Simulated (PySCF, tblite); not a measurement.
Isomers of C5H11Si2 (doublet state). All values are computed: GFN2-xTB (tblite) harmonic vibrations without scaling, gas phase. The method is semi-empirical: single wavenumbers can be off by several per cent or more. Modes of hydrogen on silicon can be 10 to 20 % off. One conformer each. Open shells enter through the occupations alone, without spin polarisation, and single modes of such species can be off by tens of per cent.

Electronic energies: B3LYP/pcH-1 single points on the GFN2-xTB geometries (PySCF, gas phase).

```csv
SMILES,"electronic energy, lowest = 0 (kcal/mol)"
C=C(C)[Si@H]1[CH][SiH2]C1,10.1
C=C(C)/C([SiH3])=[C]/[SiH3],33.2
[CH2]/C=C\C1[SiH2]C[SiH2]1,6.7
C=C(C)[SiH]1C[SiH]C1,0.0
C#C[C@H]([SiH3])CC[SiH2],44.9
```

Task: How do GFN2-xTB zero-point energies change the relative energies?

Result: 
| SMILES | ZPE (kcal/mol) | of it from modes above 1550 cm⁻¹ | electronic (kcal/mol) | with ZPE, lowest = 0 (kcal/mol) | lowest mode (cm⁻¹) | rings |
| --- | --- | --- | --- | --- | --- | --- |
| C=C(C)[SiH]1C[SiH]C1 | 86.6 | 47.5 | 0.0 | 0.0 | 23 | 1 |
| [CH2]/C=C\C1[SiH2]C[SiH2]1 | 83.0 | 43.3 | 6.7 | 3.1 | 81 | 1 |
| C=C(C)[Si@H]1[CH][SiH2]C1 | 83.7 | 46.5 | 10.1 | 7.2 | 31 | 1 |
| C=C(C)/C([SiH3])=[C]/[SiH3] | 79.2 | 45.9 | 33.2 | 25.7 | 13 | 0 |
| C#C[C@H]([SiH3])CC[SiH2] | 81.6 | 45.3 | 44.9 | 39.8 | 43 | 0 |

The zero-point energies span 7.4 kcal/mol, from `C=C(C)/C([SiH3])=[C]/[SiH3]` to `C=C(C)[SiH]1C[SiH]C1`. The order is unchanged.

Task: And how do the electronic energies of GFN2-xTB itself compare?

Result: `C=C(C)[SiH]1C[SiH]C1` 12.3; `[CH2]/C=C\C1[SiH2]C[SiH2]1` 0.0; `C=C(C)[Si@H]1[CH][SiH2]C1` 22.5; `C=C(C)/C([SiH3])=[C]/[SiH3]` 5.9; `C#C[C@H]([SiH3])CC[SiH2]` 11.8 kcal/mol, lowest = 0. Against the energies above, taken from the same isomer `C=C(C)[SiH]1C[SiH]C1`, the largest difference is 45.4 kcal/mol.

Task: What do entropy and thermal enthalpy add at 298.15 K and 1 bar (rigid rotor, harmonic oscillator, one conformer each)?

Result: 
```
                    SMILES  point group  symmetry number  S (cal/(mol K))  H − H(0) (kcal/mol)  ZPE + H − H(0) − TS (kcal/mol)
[CH2]/C=C\C1[SiH2]C[SiH2]1           Cs                1             95.1                 6.70                            61.4
 C=C(C)[Si@H]1[CH][SiH2]C1           C1                1            102.5                 7.30                            60.5
  C#C[C@H]([SiH3])CC[SiH2]           C1                1            104.7                 7.60                            58.0
```

S holds R ln(2S + 1) for the spin.

Not tabulated: `C=C(C)[SiH]1C[SiH]C1` (lowest mode only 23 cm⁻¹); `C=C(C)/C([SiH3])=[C]/[SiH3]` (lowest mode only 13 cm⁻¹).

Wall-clock times with 18 atoms in the input: PySCF (5 runs), 2 to 2.2 min each. They ran on one thread of various AMD EPYC and Arm Neoverse processors. Each time covers all that its run computed. The hosts were shared with other jobs, which can slow a run.
